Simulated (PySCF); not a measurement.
The aim was a calculation of CH4Al (SMILES [CH3][AlH+]), charge +1, singlet, geometry from GFN2-xTB (such geometries of metal compounds can be far from the true shape) with PySCF with HF/6-31G*, IEF-PCM(water).

Input for PySCF:
```python
from pyscf import gto, scf, solvent

mol = gto.M(
    atom='''
Al   -0.401723   -0.561401   -0.272490
C     0.650632    0.903378    0.442878
H     0.453680    1.036325    1.520356
H     0.388167    1.839167   -0.079520
H     1.728748    0.714597    0.303410
H    -1.251991   -1.712141   -0.859143
''',
    basis='6-31g*',
    charge=1,
    spin=0,
    verbose=4,
)

mf = scf.RHF(mol)
mf.PCM()
mf.kernel()
```

Output, abridged:

```
PySCF version 2.14.0

[INPUT] verbose = 4
[INPUT] num. atoms = 6
[INPUT] num. electrons = 22
[INPUT] charge = 1
[INPUT] spin (= nelec alpha-beta = 2S) = 0
[INPUT] symmetry False subgroup None
[INPUT] Mole.unit = angstrom
[INPUT] Symbol           X                Y                Z      unit          X                Y                Z       unit  Magmom
[INPUT]  1 Al    -0.401723000000  -0.561401000000  -0.272490000000 AA   -0.759146447939  -1.060894136057  -0.514931471683 Bohr   0.0
[INPUT]  2 C      0.650632000000   0.903378000000   0.442878000000 AA    1.229516287878   1.707137006957   0.836918126595 Bohr   0.0
[INPUT]  3 H      0.453680000000   1.036325000000   1.520356000000 AA    0.857330948193   1.958370426040   2.873056451839 Bohr   0.0
[INPUT]  4 H      0.388167000000   1.839167000000  -0.079520000000 AA    0.733529320594   3.475521927338  -0.150271021425 Bohr   0.0
[INPUT]  5 H      1.728748000000   0.714597000000   0.303410000000 AA    3.266860258390   1.350392619436   0.573361803454 Bohr   0.0
[INPUT]  6 H     -1.251991000000  -1.712141000000  -0.859143000000 AA   -2.365920100420  -3.235477576639  -1.623544971837 Bohr   0.0

nuclear repulsion = 44.6586329279664
number of shells = 22
number of NR pGTOs = 94
number of NR cGTOs = 40
basis = 6-31g*
ecp = {}

******** <class 'pyscf.scf.hf.RHF'> ********
method = RHF
initial guess = minao
damping factor = 0
level_shift factor = 0
DIIS = <class 'pyscf.scf.diis.CDIIS'>
diis_start_cycle = 1
diis_space = 8
diis_damp = 0
SCF conv_tol = 1e-09
SCF conv_tol_grad = None
SCF max_cycles = 50
direct_scf = True
direct_scf_tol = 1e-13
Set gradient conv threshold to 3.16228e-05
Initial guess from minao.
init E= -281.916486206292
  HOMO = -0.320501392741385  LUMO = 0.000838449225054827  gap/eV = 8.74410
cycle= 1 E= -281.78909705933  delta_E= 0.127  |g|= 0.252  |ddm|= 1.76
  HOMO = -0.674308151162124  LUMO = -0.190183850774822  gap/eV = 13.17369
cycle= 2 E= -281.823428854962  delta_E= -0.0343  |g|= 0.0645  |ddm|= 0.535
  HOMO = -0.648755820470841  LUMO = -0.16327143295952  gap/eV = 13.21070
cycle= 3 E= -281.825680545363  delta_E= -0.00225  |g|= 0.0164  |ddm|= 0.122
  HOMO = -0.654095433337794  LUMO = -0.16406755302927  gap/eV = 13.33434
cycle= 4 E= -281.825797465586  delta_E= -0.000117  |g|= 0.00433  |ddm|= 0.0256
  HOMO = -0.653722807287613  LUMO = -0.164568546307092  gap/eV = 13.31057
cycle= 5 E= -281.825805452335  delta_E= -7.99e-06  |g|= 0.000954  |ddm|= 0.00672
  HOMO = -0.653982511938739  LUMO = -0.164645743506727  gap/eV = 13.31553
cycle= 6 E= -281.825805946768  delta_E= -4.94e-07  |g|= 0.000151  |ddm|= 0.00186
  HOMO = -0.653996161150639  LUMO = -0.164642456224155  gap/eV = 13.31599
cycle= 7 E= -281.82580596943  delta_E= -2.27e-08  |g|= 4.63e-05  |ddm|= 0.00045
  HOMO = -0.653989216032422  LUMO = -0.164638034339883  gap/eV = 13.31592
cycle= 8 E= -281.825805971826  delta_E= -2.4e-09  |g|= 5.37e-06  |ddm|= 0.000153
  HOMO = -0.653988438035034  LUMO = -0.164637638694513  gap/eV = 13.31591
cycle= 9 E= -281.825805971851  delta_E= -2.55e-11  |g|= 8.34e-07  |ddm|= 1.33e-05
  HOMO = -0.653988301967944  LUMO = -0.164637572737149  gap/eV = 13.31591
Extra cycle  E= -281.825805971851  delta_E= 2.27e-13  |g|= 3.04e-07  |ddm|= 1.92e-06
converged SCF energy = -281.825805971851
```

**Question.** What went wrong, and how is it mended?

**Answer.** mf.PCM() returns a new object, which wasn't kept. The run ends without an error, but with the wrong result: -281.82581 Eh against -281.94180 Eh for the correct input (72.8 kcal/mol). Mend: mf = mf.PCM().
```diff
 mf = scf.RHF(mol)
-mf.PCM()
+mf = mf.PCM()
+mf.with_solvent.method = 'IEF-PCM'
+mf.with_solvent.eps = 78.3553
 mf.kernel()
```
